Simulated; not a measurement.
A set of 12 reactions (redistribution), with CCSD(T)/CBS values in kJ/mol:

```json
{"reaction": "`C1C[SiH2]1` + `C[Si@H](O)N[Si@@H](O)F` → `F[SiH]1CC1` + `C[SiH](O)N[SiH2]O`", "ΔE": "45.5"}
{"reaction": "`[AlH2][CH2][SiH2][SeH]` + `C[SiH2]N` → `N[SiH2][SiH2][SeH]` + `C[CH2][AlH2]`", "ΔE": "113.5"}
{"reaction": "`C[NH][Ge]([Cl])([NH]C)[NH]C` + `BN[SiH2]OC` → `C[NH][Ge]([NH]C)([NH]C)[O]C` + `BN[SiH2]Cl`", "ΔE": "36.3"}
{"reaction": "`[NH2][AlH][SeH]` + `CO[SiH2][S][GeH3]` → `C[O][AlH][SeH]` + `N[SiH2][S][GeH3]`", "ΔE": "1.9"}
{"reaction": "`[OH][GeH2][NH][SiH](O)F` + `N[Si@H](Cl)O[Si@@H](N)O` → `[OH][GeH2][NH][SiH](O)Cl` + `N[Si@H](F)O[Si@@H](N)O`", "ΔE": "-2.5"}
{"reaction": "`NB[SeH]` + `[F][Ga]([F])[SH]` → `[F][Ga]([F])[SeH]` + `NBS`", "ΔE": "-18.8"}
{"reaction": "`[Br][Sn][Br]` + `[OH][Sn][F]` → `[F][Sn][Br]` + `[OH][Sn][Br]`", "ΔE": "3.2"}
{"reaction": "`C[SiH2][SiH]([AlH2])Cl` + `NC[SiH2]F` → `C[SiH2][SiH](F)Cl` + `NC[SiH2][AlH2]`", "ΔE": "8.9"}
{"reaction": "`C=C[SiH2]I` + `F[SiH](F)[S][GeH3]` → `C=C[SiH2]S[SiH](F)F` + `[GeH3][I]`", "ΔE": "-8.7"}
{"reaction": "`CO[SiH](C)[SiH3]` + `[GaH2][GeH3]` → `CO[SiH](C)[GeH3]` + `[SiH3][GaH2]`", "ΔE": "0.8"}
{"reaction": "`[SiH3][Se]BCl` + `C[Se]CO` → `C[Se][Se][SiH3]` + `OCBCl`", "ΔE": "25.4"}
{"reaction": "`[SiH3][O][Al]([SH])[SH]` + `[SiH3]O[SiH3]` → `[SH][AlH][SH]` + `[SiH3]O[SiH2]O[SiH3]`", "ΔE": "25.7"}
```

Program: an electronic-structure code. Geometries: PBE0-D4/def2-TZVP. ΔE: electronic, gas phase. CCSD(T)/CBS adds triple-zeta CCSD(T) − MP2 to the extrapolated MP2 energy (def2 sets, frozen cores). This one scheme is used for every species. Functionals use def2-TZVPP. B3LYP here is the variant with VWN-RPA as its local correlation; programs differ in this. Elements past krypton have def2 core potentials. For Br, Ga, Ge, I, Se, Sn outer-core shells are correlated without core-valence functions, which leaves a few kJ/mol of doubt a bond. Scalar relativity is left out up to krypton. One conformer a species, not always the lowest. Close contacts that the SMILES don't draw, and that count in the energies: Se···Al 2.70 Å in `[AlH2][CH2][SiH2][SeH]`.

Q: Give the mean, mean absolute and largest difference (level minus CCSD(T)/CBS, kJ/mol) for: r2SCAN-D4, PBE0-D4, B3LYP-D4, ωB97X-V, B2PLYP, PBE0, HF/def2-TZVPP, MP2/def2-TZVPP, SCS-MP2/def2-TZVPP, HF/def2-QZVPP, MP2/def2-QZVPP, SCS-MP2/def2-QZVPP, MP2/CBS(def2), CCSD/CBS(def2). (Best estimate.)

A: the program gave:
| level | mean | mean absolute | largest |
| --- | --- | --- | --- |
| r2SCAN-D4 | -0.7 | 1.7 | -4.1 |
| PBE0-D4 | -1.9 | 2.2 | -6.0 |
| B3LYP-D4 | -2.6 | 3.7 | -11.8 |
| ωB97X-V | -1.8 | 2.1 | -5.5 |
| B2PLYP | -0.8 | 2.3 | -7.0 |
| PBE0 | -1.7 | 2.4 | -7.0 |
| HF/def2-TZVPP | -1.8 | 4.6 | -19.1 |
| MP2/def2-TZVPP | 2.1 | 2.3 | 10.5 |
| SCS-MP2/def2-TZVPP | 1.0 | 1.4 | 7.3 |
| HF/def2-QZVPP | -1.9 | 4.8 | -18.7 |
| MP2/def2-QZVPP | 1.9 | 2.0 | 9.6 |
| SCS-MP2/def2-QZVPP | 0.8 | 1.2 | 3.4 |
| MP2/CBS(def2) | 1.8 | 1.9 | 10.1 |
| CCSD/CBS(def2) | -0.3 | 0.7 | -3.0 |

The largest T1 diagnostic in the set is 0.018, for `[OH][Sn][F]` (customary mark 0.02).

CCSD(T)/CBS is a level of theory with its own doubt, and the functionals carry their triple-zeta basis error, so these figures describe this set and don't rank the functionals.

Wall-clock times of runs on species here (3 to 24 atoms): PBE0-D4/def2-TZVPP single point (48 runs), 0.7 to 11 s each on 2 to 8 threads, plus one NVIDIA H100 GPU for 11 of the runs; r2SCAN-D4/def2-TZVPP single point (48 runs), 1.3 to 14 s each on 2 to 8 threads, plus one NVIDIA H100 GPU for 11 of the runs; wB97X-V/def2-TZVPP single point (48 runs), 1.7 to 23 s each on 2 to 8 threads, plus one NVIDIA H100 GPU for 11 of the runs; MP2/def2-QZVPP single point (45 runs), 3.9 to 70 s each on 2 to 8 threads, plus one NVIDIA H100 GPU for 11 of the runs; PBE0-D4/def2-TZVP relaxation (48 runs), 5.5 s to 3.9 min each on 2 to 8 threads, plus one NVIDIA H100 GPU for 11 of the runs; PBE0-D4/def2-TZVP vibrational analysis (28 runs), 13 s to 6.4 min each on 2 to 8 threads. They ran on various AMD EPYC, Arm Neoverse and Intel Xeon processors (where recorded). Some hosts and some GPUs were shared, so the times are rough. The program was a development build.
